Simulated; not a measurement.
This geometry of C3H11NSi2 (17 atoms, charge 0, multiplicity 1) is a first-order saddle point.

These are results of RHF/STO-3G, not measurements.

```xyz
17
Properties=species:S:1:pos:R:3
C 0.203 -1.452 0.866
C 1.126 -0.770 -0.141
N 2.369 -1.512 -0.289
C 0.927 0.371 -0.769
Si -0.438 1.623 -0.742
Si -2.227 1.311 0.584
H -0.098 -2.431 0.501
H -0.691 -0.873 1.056
H 0.728 -1.595 1.807
H 2.855 -1.215 -1.147
H 2.168 -2.518 -0.392
H 1.727 0.658 -1.440
H 0.160 2.873 -0.405
H -0.895 1.756 -2.086
H -3.120 2.407 0.419
H -2.939 0.123 0.256
H -1.874 1.245 1.961
```

Problem. Which two structures does it join? (They come from a converged band through this point; their orientation in space is the band's.)

Solution. No bond is made or broken. The dihedral C2–C4–Si5–Si6 goes from 81 to -80°.

First end point:

```xyz
17
Properties=species:S:1:pos:R:3
C -0.288 -1.832 -0.398
C 0.947 -0.943 -0.259
N 2.135 -1.720 0.047
C 0.963 0.373 -0.325
Si -0.461 1.522 -0.588
Si -1.639 1.908 1.290
H -0.192 -2.487 -1.262
H -1.192 -1.247 -0.516
H -0.394 -2.460 0.483
H 2.979 -1.161 -0.142
H 2.182 -2.549 -0.563
H 1.930 0.841 -0.195
H 0.069 2.750 -1.078
H -1.324 1.008 -1.599
H -2.690 2.836 1.040
H -2.228 0.711 1.788
H -0.815 2.450 2.316
```

Last end point:

```xyz
17
Properties=species:S:1:pos:R:3
C 0.587 -0.938 1.549
C 1.203 -0.670 0.176
N 2.292 -1.586 -0.112
C 0.868 0.308 -0.643
Si -0.396 1.633 -0.383
Si -2.497 0.925 -0.766
H 0.107 -1.915 1.566
H -0.154 -0.191 1.808
H 1.363 -0.936 2.310
H 2.504 -1.574 -1.119
H 2.016 -2.549 0.127
H 1.407 0.346 -1.580
H -0.301 2.152 0.941
H -0.085 2.698 -1.275
H -3.424 1.998 -0.636
H -2.631 0.390 -2.078
H -2.879 -0.091 0.156
```

Problem. How far does it lie above each of them?

Solution. 2.8 kcal/mol above the first and 2.7 kcal/mol above the second. This is the barrier of this one path; another mechanism may lie lower. Limits of this set-up: minimal basis.

Run time: 2.8 min on 1 CPU thread of a shared host.
